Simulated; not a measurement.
Species: Hf. Configuration: [Xe] 4f14 5d1 6s2 6d1 (not the ground configuration). Calculated with a radial shooting solver on a logarithmic mesh with Libxc functionals: Dirac Kohn-Sham, exchange-only PBE, spin-unpolarised, spherical densities, finite nucleus; open shells are shared between the two j in proportion to 2j + 1; Fermi nuclear charge, rms radius 5.347 fm.

Normalised radial functions P(r) = r R(r) (large component), r in bohr:

r	4f5/2	5d3/2	6d3/2
0.0008282	0.0000	0.0000	0.0000
0.001393	0.0000	0.0000	0.0000
0.002343	0.0000	0.0001	0.0000
0.003941	0.0000	0.0002	0.0000
0.00663	0.0000	0.0008	0.0001
0.01124	0.0001	0.0029	0.0005
0.01891	0.0008	0.0105	0.0018
0.0318	0.0046	0.0340	0.0060
0.05349	0.0248	0.0923	0.0162
0.08998	0.1117	0.1788	0.0314
0.1526	0.3875	0.1650	0.0289
0.2566	0.8892	-0.1115	-0.0197
0.4316	1.2349	-0.2969	-0.0518
0.726	0.9906	0.1129	0.0212
1.221	0.4820	0.6358	0.1089
2.07	0.1347	0.6641	0.0820
3.483	0.0187	0.3423	-0.0669
5.858	0.0008	0.0786	-0.2494
9.853	0.0000	0.0052	-0.3093
16.57	0.0000	0.0000	-0.1798
28.1	0.0000	0.0000	-0.0373

4f5/2: eigenvalue -22.939 eV, 0 radial nodes, <r> = 0.670 bohr, 90 % of the charge inside 1.13 bohr. 5d3/2: eigenvalue -7.265 eV, 2 radial nodes at r = 0.217, 0.658 bohr, <r> = 2.17 bohr, 90 % of the charge inside 3.46 bohr. 6d3/2: eigenvalue -0.455 eV, 3 radial nodes at r = 0.217, 0.654, 2.86 bohr, <r> = 11.2 bohr, 90 % of the charge inside 17.5 bohr.

Run time: the run behind this took 0.2 s (wall time) on one thread (processor not recorded).
